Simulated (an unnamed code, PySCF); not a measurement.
PySCF was given this input:
```python
from pyscf import gto, scf, cc

mol = gto.M(
    atom='''
C     1.25797872    0.12602999    0.41916556
C     0.09546177    0.00580433    0.03329170
C    -1.16600528   -0.11676867   -0.38853805
H     2.26494815    0.24117708    0.74906539
H    -1.66396864    0.70751037   -0.89936708
H    -1.72559073   -1.03908139   -0.23321361
''',
    basis='cc-pvdz',
    charge=1,
    verbose=4,
)

mf = scf.RHF(mol)
mf.kernel()

mycc = cc.CCSD(mf, frozen=3)
mycc.kernel()
et = mycc.ccsd_t()
print('E(CCSD(T)) = %.10f' % (mycc.e_tot + et))
```

Question: Give the equivalent unnamed-code input.

Answer: One answer among several that fit: 
Unnamed-code input:
```yaml
crystal:
  periodic: [false, false, false]
  atoms:
    - {symbol: C, position_ang: [1.25797872, 0.12602999, 0.41916556]}
    - {symbol: C, position_ang: [0.09546177, 0.00580433, 0.03329170]}
    - {symbol: C, position_ang: [-1.16600528, -0.11676867, -0.38853805]}
    - {symbol: H, position_ang: [2.26494815, 0.24117708, 0.74906539]}
    - {symbol: H, position_ang: [-1.66396864, 0.70751037, -0.89936708]}
    - {symbol: H, position_ang: [-1.72559073, -1.03908139, -0.23321361]}
basis:
  gaussian:
    orbitals: cc-pVDZ
total_charge: 1
magnetization: {spin_polarized: false}
correlation: {method: ccsd_t, electrons: outside_noble_gas}
accuracy: high
```

Both were run: PySCF gave -115.357173 Eh and the unnamed code -115.357173 Eh, 0.000 mEh apart.
